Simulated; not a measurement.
Bonds to the group Y in drum (HSn)5(YSn)O6(HCO2)6. Gas-phase values, no solvent. Each species was relaxed from one start; no search for lower structures was made at this level. In the def2 sets, heavy atoms carry core potentials. Strings in code marks are SMILES.

Computed with PBE0-D3(BJ)/def2-SVP // PBE-D3(BJ)/def2-SVP. All candidates: neutral, multiplicity 1.

* **HOMO–LUMO gap**: 6.36 eV
* **LUMO**: -1.72 eV
* **HOMO**: -8.08 eV

Task: Name which member has these values.
(A) drum (HSn)5(methylSn)O6(HCO2)6
(B) drum (HSn)5(tert-butylSn)O6(HCO2)6
(C) drum (HSn)5(n-butylSn)O6(HCO2)6
(D) drum (HSn)5(isopropylSn)O6(HCO2)6

Result: A, drum (HSn)5(methylSn)O6(HCO2)6. The others give drum (HSn)5(n-butylSn)O6(HCO2)6: 6.07 eV, -1.72 eV, -7.80 eV; drum (HSn)5(tert-butylSn)O6(HCO2)6: 5.68 eV, -1.75 eV, -7.43 eV; drum (HSn)5(isopropylSn)O6(HCO2)6: 5.85 eV, -1.73 eV, -7.58 eV
